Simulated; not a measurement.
Values are calculated unless marked as measured or tabulated.
Task: The astatine anion At-, [Rn], held by a Watson sphere: a shell of charge +1 at radius R that stands for the Madelung well of a crystal (potential energy -1/R inside, -1/r outside, in hartree with lengths in bohr). Code: a radial shooting solver on a logarithmic mesh with Libxc functionals. Model: scalar-relativistic Kohn-Sham, LDA (Slater exchange, VWN5 correlation), spin-polarised, spherical densities, finite nucleus; Fermi nuclear charge, rms radius of each element as measured or else 0.836 A^(1/3) + 0.57 fm. Response by self-consistent Sternheimer equations with the Hartree and adiabatic LDA kernel, the relativistic mass of each level held fixed and spin-orbit coupling left out. The sphere does not respond.

R (bohr)  e(5d) (eV)  e(6s) (eV)  e(6p) (eV)  <r> 6p (bohr)  sum of <r^2> (bohr^2)  X-ray form factor at sin(theta)/lambda = 0.2 1/angstrom  alpha (bohr^3)
3.34         -38.629     -19.001      -6.749          2.713                  87.76                                                   71.492           52.03
4.06         -38.042     -18.280      -6.075          2.773                  90.42                                                   71.481           61.19
4.6          -37.624     -17.808      -5.601          2.804                  91.90                                                   71.482           67.70
5.39         -37.060     -17.204      -4.985          2.833                  93.42                                                   71.486           76.03
5.42         -37.040     -17.183      -4.963          2.834                  93.46                                                   71.487           76.32

Estimate the row for R = 3.53 bohr.

Result: e(5d) (eV) -38.470; e(6s) (eV) -18.799; e(6p) (eV) -6.570; <r> 6p (bohr) 2.731; sum of <r^2> (bohr^2) 88.54; X-ray form factor at sin(theta)/lambda = 0.2 1/angstrom 71.487; alpha (bohr^3) 54.45.

Run times: 6 timed runs behind this needed 0.52 to 0.53 s of wall time each (median 0.52 s), on one thread (processor not recorded).
